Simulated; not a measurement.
A set of 12 reactions (redistribution), with CCSD(T)/CBS values in kJ/mol:

```tsv
reaction	ΔE
`[SiH3]N([SiH3])[Si]Br` + `F[Si]S` → `S[Si]Br` + `F[Si]N([SiH3])[SiH3]`	-12.4
`[CH3][Al]([NH2])[SiH2]F` + `N[CH](F)[SnH3]` → `F[SiH2][CH](F)[SnH3]` + `[CH3][Al]([NH2])[NH2]`	-122.2
`[SiH3]BCS[SiH3]` + `BSCN` → `NCS[SiH3]` + `BSCB[SiH3]`	2.2
`[F][Al]([SiH3])[SH]` + `C[S][Sn][SH]` → `C[S][Al]([F])[SiH3]` + `[SH][Sn][SH]`	9.3
`COB(S)Cl` + `C[SiH]([AlH2])O[SiH3]` → `COB(S)O[SiH3]` + `C[SiH]([AlH2])Cl`	-36.6
`CSB(F)F` + `N[SiH2]P` → `CSB(N)F` + `F[SiH2]P`	-52.5
`[CH3][AlH][O][SiH](F)F` + `BOC[SiH3]` → `BOC[SiH](F)F` + `[CH3][AlH][O][SiH3]`	40.0
`COBO` + `CNB[SiH3]` → `COB[SiH3]` + `CNBO`	31.7
`[Cl][GeH2][SiH2]Br` + `C#CO[SiH3]` → `[SiH3]O[SiH2]Br` + `C#[C][GeH2][Cl]`	-219.0
`BOBF` + `C[SiH](F)[SeH]` → `FB[SeH]` + `BO[SiH](C)F`	11.6
`[CH3][AlH][N]([SiH3])[SiH3]` + `[NH2][SnH2][OH]` → `[CH3][AlH][SnH2][OH]` + `NN([SiH3])[SiH3]`	249.9
`[F][InH][Cl]` + `[Cl][Sn]([Cl])([Cl])[I]` → `[Cl][InH][I]` + `[F][Sn]([Cl])([Cl])[Cl]`	-20.7
```

Program: an electronic-structure code. Geometries: PBE0-D4/def2-TZVP. ΔE: electronic, gas phase. CCSD(T)/CBS is the MP2 limit (def2-TZVPP, def2-QZVPP) plus CCSD(T) − MP2 in def2-TZVPP, frozen cores. This one scheme is used for every species. DFT in def2-TZVPP. B3LYP here is the variant with VWN-RPA as its local correlation; programs differ in this. def2 core potentials past Kr. For Br, Ge, I, In, Se, Sn outer-core shells are correlated without core-valence functions, which leaves a few kJ/mol of doubt a bond. Scalar relativity is left out up to krypton. One conformer a species, not always the lowest.

Problem. Give the mean, mean absolute and largest difference (level minus CCSD(T)/CBS, kJ/mol) for: PBE-D4, r2SCAN-D4, PBE0-D4, B3LYP-D4, ωB97X-V, B2PLYP, PBE0, HF/def2-TZVPP, SCS-MP2/def2-TZVPP, CCSD/def2-TZVPP, CCSD(T)/def2-TZVPP, SCS-MP2/def2-QZVPP, HF/CBS(def2), MP2/CBS(def2). (Estimate.)

Solution. The calculation gave: 
```
             level  mean  mean absolute  largest
            PBE-D4   4.2           10.6     47.2
         r2SCAN-D4   1.4            4.1     20.4
           PBE0-D4   2.8            8.0     34.8
          B3LYP-D4   1.0            4.8     20.5
           ωB97X-V   0.6            4.7     16.2
            B2PLYP  -0.6            2.7     -8.9
              PBE0   1.9            8.9     34.7
     HF/def2-TZVPP  -4.4            5.5    -14.9
SCS-MP2/def2-TZVPP  -1.1            3.1    -13.1
   CCSD/def2-TZVPP  -1.0            2.2     -6.4
CCSD(T)/def2-TZVPP   0.0            1.9      5.1
SCS-MP2/def2-QZVPP  -1.3            3.2    -13.4
      HF/CBS(def2)  -4.6            5.6    -16.3
     MP2/CBS(def2)   0.1            3.9     13.0
```

The largest T1 diagnostic in the set is 0.016, for `[SH][Sn][SH]` (customary mark 0.02).

CCSD(T)/CBS is a level of theory with its own doubt, and the functionals carry their triple-zeta basis error, so these figures describe this set and don't rank the functionals.

Wall times of runs on species here (4 to 15 atoms): PBE-D4/def2-TZVPP single point (48 runs), 0.9 to 4.4 s each on 2 to 4 threads, plus one NVIDIA H100 GPU for 3 of the runs; B3LYP-D4/def2-TZVPP single point (48 runs), 1.3 to 9 s each on 2 to 4 threads, plus one NVIDIA H100 GPU for 3 of the runs; wB97X-V/def2-TZVPP single point (48 runs), 2.2 to 15 s each on 2 to 4 threads, plus one NVIDIA H100 GPU for 3 of the runs; MP2/def2-QZVPP single point (43 runs), 2.6 to 46 s each on 2 to 4 threads, plus one NVIDIA H100 GPU for 4 of the runs; PBE0-D4/def2-TZVP relaxation (48 runs), 4.7 s to 2.5 min each on 2 to 4 threads, plus one NVIDIA H100 GPU for 8 of the runs; PBE0-D4/def2-TZVP vibrational analysis (31 runs), 12 s to 3.6 min each on 2 to 4 threads, plus one NVIDIA H100 GPU for 3 of the runs. They ran on various AMD EPYC, Arm Neoverse and Intel Xeon processors (where recorded). Some hosts and some GPUs were shared, and the program was a development build.
